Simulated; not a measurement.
Constitutional and geometric isomers with formula C3H4S3. All species are isolated molecules in the gas phase. One relaxed conformer stands for each flexible species; it need not be the lowest. Strings in code marks are SMILES.

Quantity: electronic energy of isomers of C3H4S3 relative to `SC1=CCSS1` (H–S–C–S torsion 48°), in kcal/mol. The restricted reference of `SC1=CCSS1` is unstable towards unrestricted orbitals.

Case: `S=C=CC(S)S`. Geometry of `S=C=CC(S)S` (neutral, multiplicity 1, Å):

```xyz
10

S      3.4858     0.3023     0.2722
C      1.9948     0.0551    -0.1241
C      0.7271    -0.1380    -0.4210
C     -0.3853     0.2030     0.5317
S     -1.4509     1.5638    -0.0946
S     -1.2976    -1.2867     1.1048
H      0.4607    -0.5613    -1.3929
H      0.0355     0.6159     1.4593
H     -1.8542     0.9078    -1.2083
H     -1.7159    -1.6619    -0.1271
```

Q: Estimate the electronic energy of isomers of C3H4S3 relative to `SC1=CCSS1` (H–S–C–S torsion 48°) that frozen-core CCSD(T)/cc-pVTZ // PBE-D3(BJ)/def2-TZVP returns for this input.

A: 23.6 kcal/mol.
